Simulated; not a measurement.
Born–Oppenheimer molecular dynamics of CH$_{5}$Cl$_{2}$In (9 atoms, charge 0, multiplicity 1). It starts at the highest image of a converged band. Of that band: Neighbouring images differ by up to 1.8 eV, so the band resolves the path poorly. A vibrational analysis at the climbing image gives one clearly imaginary mode, 1673i cm⁻¹: a first-order saddle point.

Theory: RKS PBE-D4/def2-SVP.

```yaml
ensemble: NVE (velocity Verlet)
time_step: 0.5 fs
steps_asked: 200
starting_velocities_drawn_for: 100 K
seed: 11203
```

Frames 1 fs apart, positions in Å.

Velocities at 15 fs (Å/ps):

```
In -0.01 -1.25 -1.82
C 1.04 9.40 21.68
H 6.32 -19.47 -16.20
H -14.92 35.40 43.21
H 9.24 -9.34 -25.07
Cl 0.58 0.95 0.74
Cl -0.79 0.66 0.47
H -3.43 20.72 -60.80
H -1.24 -53.60 -35.22
```

```xyz
9
Properties=species:S:1:pos:R:3 time_fs=15 energy_less_start_eV=-0.983 T=1178
In -0.092 -0.387 0.011
C -0.029 -0.062 2.472
H -1.050 0.411 2.509
H 0.011 -0.664 3.422
H 0.848 0.600 2.420
Cl 1.890 0.333 -1.012
Cl -2.238 -0.068 -0.881
H 0.040 -2.046 0.453
H 0.014 -0.904 1.914
9
Properties=species:S:1:pos:R:3 time_fs=16 energy_less_start_eV=-1.197 T=1416
In -0.092 -0.389 0.009
C -0.028 -0.052 2.495
H -1.041 0.393 2.492
H -0.003 -0.625 3.466
H 0.857 0.591 2.395
Cl 1.891 0.334 -1.011
Cl -2.239 -0.067 -0.880
H 0.036 -2.029 0.391
H 0.014 -0.969 1.873
9
Properties=species:S:1:pos:R:3 time_fs=17 energy_less_start_eV=-1.096 T=1310
In -0.092 -0.390 0.007
C -0.028 -0.043 2.520
H -1.030 0.378 2.472
H -0.015 -0.581 3.509
H 0.866 0.586 2.371
Cl 1.892 0.335 -1.011
Cl -2.240 -0.067 -0.880
H 0.034 -2.020 0.330
H 0.015 -1.035 1.836
9
Properties=species:S:1:pos:R:3 time_fs=18 energy_less_start_eV=-0.929 T=1128
In -0.092 -0.391 0.004
C -0.027 -0.035 2.544
H -1.022 0.370 2.450
H -0.023 -0.532 3.549
H 0.873 0.583 2.348
Cl 1.893 0.337 -1.010
Cl -2.241 -0.066 -0.879
H 0.034 -2.023 0.269
H 0.016 -1.088 1.818
9
Properties=species:S:1:pos:R:3 time_fs=19 energy_less_start_eV=-0.857 T=1049
In -0.092 -0.393 0.002
C -0.026 -0.030 2.569
H -1.021 0.371 2.426
H -0.027 -0.480 3.587
H 0.876 0.582 2.328
Cl 1.893 0.338 -1.009
Cl -2.242 -0.064 -0.879
H 0.034 -2.040 0.209
H 0.018 -1.120 1.824
9
Properties=species:S:1:pos:R:3 time_fs=20 energy_less_start_eV=-0.917 T=1114
In -0.092 -0.394 -0.001
C -0.025 -0.028 2.592
H -1.025 0.381 2.400
H -0.028 -0.427 3.623
H 0.876 0.582 2.312
Cl 1.894 0.340 -1.008
Cl -2.243 -0.063 -0.878
H 0.036 -2.069 0.151
H 0.019 -1.130 1.855
9
Properties=species:S:1:pos:R:3 time_fs=21 energy_less_start_eV=-1.081 T=1295
In -0.092 -0.396 -0.003
C -0.023 -0.028 2.614
H -1.030 0.397 2.374
H -0.026 -0.372 3.660
H 0.869 0.582 2.300
Cl 1.895 0.342 -1.008
Cl -2.244 -0.061 -0.878
H 0.040 -2.106 0.094
H 0.022 -1.116 1.912
9
Properties=species:S:1:pos:R:3 time_fs=22 energy_less_start_eV=-1.299 T=1534
In -0.092 -0.397 -0.006
C -0.021 -0.030 2.634
H -1.032 0.416 2.350
H -0.022 -0.318 3.698
H 0.857 0.582 2.293
Cl 1.896 0.344 -1.007
Cl -2.246 -0.060 -0.877
H 0.043 -2.149 0.040
H 0.024 -1.081 1.992
9
Properties=species:S:1:pos:R:3 time_fs=23 energy_less_start_eV=-1.469 T=1719
In -0.092 -0.399 -0.009
C -0.020 -0.033 2.653
H -1.024 0.435 2.330
H -0.016 -0.262 3.737
H 0.842 0.581 2.292
Cl 1.897 0.346 -1.006
Cl -2.248 -0.058 -0.877
H 0.048 -2.191 -0.011
H 0.028 -1.030 2.091
9
Properties=species:S:1:pos:R:3 time_fs=24 energy_less_start_eV=-1.426 T=1669
In -0.092 -0.401 -0.012
C -0.020 -0.037 2.670
H -1.008 0.452 2.317
H -0.009 -0.204 3.775
H 0.824 0.581 2.296
Cl 1.899 0.348 -1.005
Cl -2.249 -0.056 -0.876
H 0.052 -2.229 -0.058
H 0.032 -0.975 2.200
9
Properties=species:S:1:pos:R:3 time_fs=25 energy_less_start_eV=-1.172 T=1397
In -0.092 -0.403 -0.015
C -0.020 -0.038 2.688
H -0.982 0.465 2.312
H -0.001 -0.144 3.809
H 0.808 0.581 2.305
Cl 1.900 0.351 -1.004
Cl -2.251 -0.054 -0.876
H 0.056 -2.261 -0.101
H 0.037 -0.943 2.304
9
Properties=species:S:1:pos:R:3 time_fs=26 energy_less_start_eV=-1.145 T=1368
In -0.092 -0.405 -0.018
C -0.022 -0.035 2.706
H -0.949 0.474 2.314
H 0.005 -0.080 3.837
H 0.795 0.583 2.317
Cl 1.901 0.353 -1.003
Cl -2.253 -0.051 -0.875
H 0.060 -2.283 -0.138
H 0.047 -0.961 2.391
```

Of the whole run (100 fs, mean temperature of the second half 1872 K): The conserved energy stayed within 0.95 meV per atom of its start (net change -0.22 meV per atom), so the integration is sound. The kinetic energy rose, since the run started high on the potential surface and went downhill. It ends in pieces (CH4 + Cl2HIn), so much of that is their flight and rotation, not heat. A run of 0.1 ps of so small a system gives no equilibrium averages. The orbitals stay closed-shell, which can raise the energy where a bond breaks towards radicals; this wasn't checked here.

Run time: 6.1 min on 2 threads of Arm Neoverse V1, on a shared host, peak memory 0.14 GiB.
